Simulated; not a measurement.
Problem. Fr LXVI, 22 electrons, occupied as [Ar] 3d4. All-electron calculation, non-relativistic Kohn-Sham, LB94 model potential, spin-polarised, spherical densities, point nucleus; open shells are filled with parallel spins first (spin-orbit coupling, left out, can overturn this in heavy ions); relativity is left out, which matters for an element this heavy. Program: a radial shooting solver on a logarithmic mesh with Libxc functionals. Some entries of the table are withheld. Estimate them.

| orbital | occ. | eigenvalue (eV) | r(max) (bohr) | <r> (bohr) |
|---|---|---|---|---|
| 1s down | 1 | -94385.91 | 0.01154 | 0.01737 |
| 1s up | 1 | -94384.91 | 0.01154 | 0.01737 |
| 2s up | 1 | -19993.36 | 0.06234 | 0.07239 |
| 2s down | 1 | -19989.36 | 0.06232 | 0.07233 |
| 2p up | 3 | (1) | 0.04827 | 0.06106 |
| 2p down | 3 | (2) | 0.04826 | 0.06101 |
| 3s up | 1 | -7905.319 | 0.1645 | 0.1733 |
| 3s down | 1 | -7877.458 | 0.1646 | 0.1736 |
| 3p up | 3 | -7697.069 | 0.1537 | 0.1635 |
| 3p down | 3 | -7667.061 | 0.1538 | 0.1638 |
| 3d up | 4 | -7346.855 | 0.1185 | 0.1406 |
| 3d down | 0 | -7317.637 | 0.1183 | 0.1406 |

Solution. 
(1) 2p up eigenvalue (eV): -19506.34
(2) 2p down eigenvalue (eV): -19505.94

The run behind this needed 0.18 s of wall time on one thread (processor not recorded).
